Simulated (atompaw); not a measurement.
Scattering properties, PAW (atompaw) potential for carbon

```
Element                 : C (Z = 6)
Generator               : atompaw 4.2.0.5
Type                    : PAW
Functional              : PBEsol
Relativity              : scalar-relativistic
Frozen core             : [He]
Valence charge          : 4
Reference configuration : 2s2 2p1.5 (charge +0.5)
Partial waves           : 2s (bound): rc 1.15 bohr; 2s channel at -0.15 Ry: rc 1.15 bohr; 2p (bound): rc 1.85 bohr; 2p channel at 2.6 Ry: rc 1.85 bohr; 3d channel at 0.45 Ry: rc 1.85 bohr
Local potential         : vpsmatchnc scheme with l = 3 at 0 Ry, radius 1.70 bohr
Core correction         : smooth core density matched at 1.20 bohr
Augmentation charge     : sinc compensation charge, radius 1.55 bohr; PAW radius 1.85 bohr; waves and projectors: custom polynom2 7 10 vanderbiltortho
```

The phase is arctan(r·u′/u) with u = r·R(r), unwrapped; energies in Ry, scanned from -3 to 5 Ry. A pole is an energy at which the radial function vanishes at the test radius. The pseudo phase is shifted by a multiple of π to meet the all-electron one at the reference energy, and phase errors are pseudo minus all-electron; the curves can meet again beyond the range given. Levels narrower than the energy grid can be missing from the lists of poles.

**Question.** For each channel, where are the poles, and over which energies does the pseudopotential scatter like the atom?

**Answer.**

```json
{"channel": "s", "radius (bohr)": "1.86", "reference energy (Ry)": "-1.42", "poles, all-electron": "0.08", "poles, pseudo": "0.08", "unbroken range about the reference energy with phases within 0.05 rad": "the whole range", "phase error 1 Ry above the reference energy (rad)": "+0.000"}
{"channel": "p", "radius (bohr)": "1.86", "reference energy (Ry)": "-0.78", "poles, all-electron": "0.49", "poles, pseudo": "0.49", "unbroken range about the reference energy with phases within 0.05 rad": "the whole range", "phase error 1 Ry above the reference energy (rad)": "-0.000"}
{"channel": "d", "radius (bohr)": "1.86", "reference energy (Ry)": "0.45", "poles, all-electron": "none", "poles, pseudo": "none", "unbroken range about the reference energy with phases within 0.05 rad": "below 1.7", "phase error 1 Ry above the reference energy (rad)": "+0.025"}
```

Phases in the p channel:

```
E (Ry)  all-electron  pseudo
 -3.00         1.173   1.173
 -2.52         1.103   1.103
 -2.04         0.981   0.981
 -1.56         0.715   0.715
 -1.08        -0.020  -0.020
 -0.60        -0.984  -0.984
 -0.12        -1.373  -1.373
  0.36        -1.540  -1.540
  0.84        -1.640  -1.640
  1.32        -1.716  -1.716
  1.80        -1.786  -1.786
  2.28        -1.863  -1.863
  2.76        -1.961  -1.961
  3.24        -2.107  -2.107
  3.72        -2.357  -2.356
  4.20        -2.830  -2.827
  4.68        -3.505  -3.500
```

Time and hardware: the atompaw run behind this took 0.45 s (wall time) on one thread (processor not recorded).
